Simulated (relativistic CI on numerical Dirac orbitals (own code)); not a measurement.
Computed by Dirac-Coulomb-Breit CI, KLI orbitals optimised for each configuration, a model potential for QED, unscaled Slater integrals (own radial code, finite nucleus).

The strongest absorption lines from the ground level of an ion, among the configurations computed and to levels below about 32500 eV (vacuum wavelength in nm, gf): 0.03831 (0.03), 0.03872 (0.025), 0.04207 (0.068), 0.04306 (0.062), 0.05340 (0.21), 0.05743 (0.27), 0.21562 (0.44), 3.9934 (0.009).

(1) Which ion is it?
A. Bk94+
B. Bk96+
C. Tl78+
D. Bk92+

## Answers

(1) A. Bk94+ has 3 electrons and the ground level 2s 2S_1/2; the strongest line goes to 2p 2P°_3/2. The pattern of lines fixes the number of electrons, and along that sequence the line energies rise steadily with the charge (about as its square where n changes within one kind of shell, about linearly where n is kept but much faster in heavy ions where fine structure, which grows about as Z⁴, sets the gap, and irregularly where shells cross), which fixes Z. Configurations outside the model, such as inner-shell arrays, can give stronger lines. At this charge energies of transitions that change n are usually good to better than 1 %, and those within a shell (Δn = 0) to a few per cent.

Timing: the calculation behind this took 0.6 s (wall time) on one thread (processor not recorded).
